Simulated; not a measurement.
Reactions of `[SiH3][Ga]([Cl])[Cl]`.

Program: an electronic-structure code. Geometries: PBE0-D4/def2-TZVP. ΔE: electronic, gas phase. CBS: MP2 limit from def2 TZ/QZ plus the TZ coupled-cluster correction, frozen cores. This one scheme is used for every species. Functionals use def2-TZVPP. Elements past krypton have def2 core potentials. For Ga, Ge, Se, Te outer-core shells are correlated without core-valence functions, which leaves a few kJ/mol of doubt a bond. Scalar relativity is left out up to krypton. Each species was taken in one conformer, which may not be the lowest.

```tsv
reaction	PBE0-D4 (kcal/mol)	ωB97X-V (kcal/mol)	CCSD(T)/CBS(def2) (kcal/mol)
`[SiH3][Ga]([Cl])[Cl]` + H–F → `[F][Ga]([Cl])[Cl]` + SiH₄	-6.6	-11.5	-8.2
`[SiH3][Ga]([Cl])[Cl]` + `[OH][GaH][F]` → `[F][GaH][O][SiH3]` + `[Cl][GaH][Cl]`	-14.2	-18.2	-17.6
`[SiH3][Ga]([Cl])[Cl]` + `N[SiH2][SeH]` → `[SiH3]N[SiH2][SeH]` + `[Cl][GaH][Cl]`	-3.2	-6.0	-5.8
`[SiH3][Ga]([Cl])[Cl]` + `C[SiH2]N` → `C[SiH2]N[SiH3]` + `[Cl][GaH][Cl]`	-3.9	-6.7	-6.3
`[SiH3][Ga]([Cl])[Cl]` + silanol → `[SiH3][O][Ga]([Cl])[Cl]` + SiH₄	-5.0	-8.8	-8.4
`[SiH3][Ga]([Cl])[Cl]` + NH₃ → `[NH2][Ga]([Cl])[Cl]` + SiH₄	0.2	-3.2	-3.1
`[SiH3][Ga]([Cl])[Cl]` + `[CH3][GeH]([F])[F]` → `[CH3][Ge]([F])([F])[SiH3]` + `[Cl][GaH][Cl]`	3.6	3.1	3.8
`[SiH3][Ga]([Cl])[Cl]` + `ClC[TeH]` → `[SiH3][Te]CCl` + `[Cl][GaH][Cl]`	-6.3	-6.6	-7.1
`[SiH3][Ga]([Cl])[Cl]` + `N=C=O` → `O=C=[N][Ga]([Cl])[Cl]` + SiH₄	-6.3	-9.7	-9.5
`[SiH3][Ga]([Cl])[Cl]` + `O=C/C=C\O` → `[Cl][Ga-]1([Cl])[O]C=CC=[O+]1` + SiH₄	-27.6	-32.3	-31.3
```

Largest T1 diagnostic: 0.018, for `O=C/C=C\O`.

Wall-clock times of runs on species here (2 to 13 atoms): PBE0-D4/def2-TZVPP single point (23 runs), 0.15 to 5.5 s each on 2 to 4 threads, plus one NVIDIA H100 GPU for one of the runs; PBE0-D4/def2-TZVP vibrational analysis (21 runs), 1.2 s to 3 min each on 2 to 4 threads, plus one NVIDIA H100 GPU for 3 of the runs. They ran on various AMD EPYC, Arm Neoverse and Intel Xeon processors (where recorded). Some hosts and some GPUs were shared with other jobs. The program was a development build.
